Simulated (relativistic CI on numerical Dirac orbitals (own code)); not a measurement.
Radial Dirac CI calculation of Mg²⁺.

Command:

```sh
python run_levels.py task.json out
```

Input:

```
atom Mg  Z=12  charge=2  electrons=10
nucleus A=24  rms_radius_fm=3.0570
hamiltonian dirac-coulomb  breit=on  qed=on  c_scale=1
orbitals kli  potential=per-configuration
slater_scale 1
correlation none
mixing on
grid step=0.0125 r_max=34.3
scf mixing=0.1 start=green max_iterations=20 tolerance=2e-08 node_fill=0.05
configurations
  [He] 2s2 2p6
  [He] 2s2 2p5 3s
  [He] 2s2 2p5 3p
end
```

Output:

```
SCF 1: [He] 2s2 2p6
 iter      energy (Ha)   residual   last orbital (Ha)
    1      -195.830931   1.25e+00     -5.60918
    2      -196.642521   1.08e+00     -5.19375
    3      -199.090917   1.16e-01     -2.88085
    4      -199.137747   9.25e-02     -3.18245
    5      -199.147479   7.66e-03     -2.97386
    6      -199.147596   2.79e-03     -2.99552
    7      -199.147597   2.86e-04     -2.98999
    8      -199.147598   2.06e-04     -2.99014
    9      -199.147600   4.55e-06     -2.99051
   10      -199.147600   1.36e-07     -2.99052
   11      -199.147600   2.58e-08     -2.99052
   12      -199.147600   3.71e-09     -2.99052
SCF 2: [He] 2s2 2p5 3s
 iter      energy (Ha)   residual   last orbital (Ha)
    1      -195.186272   1.09e+00     -1.35736
    2      -195.689073   9.43e-01     -1.29983
    3      -197.227597   7.13e-02     -1.00689
    4      -197.240669   3.67e-02     -1.02242
    5      -197.242912   1.86e-03     -0.97974
    6      -197.242883   1.88e-03     -0.98314
    7      -197.242882   5.65e-05     -0.98227
    8      -197.242882   5.33e-05     -0.98227
    9      -197.242882   2.03e-06     -0.98227
   10      -197.242882   4.01e-06     -0.98227
   11      -197.242882   1.92e-07     -0.98227
   12      -197.242882   5.08e-09     -0.98227
SCF 3: [He] 2s2 2p5 3p
 iter      energy (Ha)   residual   last orbital (Ha)
    1      -194.935309   1.11e+00     -1.10282
    2      -195.453054   9.55e-01     -1.04643
    3      -197.007789   7.43e-02     -0.78510
    4      -197.020603   2.69e-02     -0.79579
    5      -197.023387   4.13e-03     -0.75961
    6      -197.023334   9.88e-04     -0.76329
    7      -197.023331   5.51e-05     -0.76288
    8      -197.023330   4.76e-05     -0.76287
    9      -197.023330   1.05e-05     -0.76287
   10      -197.023330   9.91e-06     -0.76288
   11      -197.023330   3.88e-07     -0.76287
   12      -197.023330   8.51e-09     -0.76287
orbital energies (Ha): 1s -47.4802  2s -4.2330  2p1/2 -3.0011  2p3/2 -2.9905
configuration averages (Ha): Dirac-Coulomb, Breit, QED
  2p6                           -199.147600    0.031732    0.020558
  2p5 3s                        -197.242882    0.031116    0.020725
  2p5 3p                        -197.023330    0.031089    0.020656
levels: no., configuration, term, J, E (cm-1), weight
   1 2p6                    1S   0                0.0  1.00
   2 2p5 3s                 3P*  2           415850.5  1.00
   3 2p5 3s                 3P*  1           417093.8  0.96
   4 2p5 3s                 3P*  0           418044.9  1.00
   5 2p5 3s                 1P*  1           422193.6  0.96
   6 2p5 3p                 3S   1           458063.0  0.99
   7 2p5 3p                 3D   3           463262.9  1.00
   8 2p5 3p                 3D   2           463885.1  0.90
   9 2p5 3p                 3D   1           464709.8  0.92
  10 2p5 3p                 1D   2           466753.5  0.58
  11 2p5 3p                 1P   1           467605.6  0.62
  12 2p5 3p                 3P   2           468071.1  0.57
  13 2p5 3p                 3P   0           468425.9  1.00
  14 2p5 3p                 3P   1           468642.1  0.66
lowest total energy -199.095314 Ha
end: converged
```

Against the reference input this run has: SCF mixing 0.1, iteration limit 20. The reference run ends at -199.095314 Ha with Breit and QED terms. The change (SCF mixing 0.1, iteration limit 20) leaves the energy and the levels as they were.

With so few configurations and no correlation, terms lie too far apart (by 10 to 50 % or more near neutrality), their order can be wrong, and levels of other configurations are missing.

Run time about 0.12 s of CPU on one thread of Neoverse-N1 (shared host).
